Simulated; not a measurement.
Results of a calculation; reference values are marked as such.
The vanadium ion V2+, 21 electrons, occupied as [Ar] 3d3 (the NIST ground configuration).

Code: a radial shooting solver on a logarithmic mesh with Libxc functionals. Model: Dirac Kohn-Sham, PBE, spin-unpolarised, spherical densities, point nucleus; open shells are shared between the two j in proportion to 2j + 1; speed of light set to 411.108 atomic units (3 times the physical value, a model run).

Energy parts (eV):
| part | energy |
|---|---|
| total | -25670.555 |
| kinetic | 25681.280 |
| electron-nucleus | -60542.376 |
| Hartree | 10401.787 |
| exchange-correlation | -1211.246 |

Orbitals (lengths in bohr, moments of r in powers of bohr; <r^-3> diverges for s and p1/2):
orbital  occ.  eigenvalue (eV)     <r^2>       <r^4>  <r^-3>   <1/r>  small-component weight
1s1/2       2        -5346.592  0.006021  0.00009278       -   22.56                7.51e-04
2s1/2       2        -612.3371    0.1140     0.02280       -   4.745                1.32e-04
2p1/2       2        -519.0389   0.09297     0.01772       -   4.685                1.30e-04
2p3/2       4        -518.2605   0.09316     0.01779   302.4   4.678                1.30e-04
3s1/2       2         -85.7664     1.053       1.793       -   1.471                2.76e-05
3p1/2       2         -60.4643     1.217       2.583       -   1.348                2.39e-05
3p3/2       4         -60.3733     1.219       2.592   35.52   1.346                2.39e-05
3d3/2     1.2         -21.4406     2.218       11.67   2.769   1.009                1.44e-05
3d5/2     1.8         -21.4326     2.219       11.69   2.765   1.008                1.44e-05
4s1/2       0         -17.6641     8.979       121.7       -  0.4642                4.26e-06
4p1/2       0         -12.9345     12.42       235.5       -  0.3923                3.24e-06
4p3/2       0         -12.9257     12.43       236.1   3.421  0.3920                3.24e-06

The highest occupied level is 3d5/2 at -21.433 eV. The density falls to 0.001 e/bohr^3 at r = 3.15 bohr.

Timing: the calculation behind this took 0.14 s (wall time) on one thread (processor not recorded).
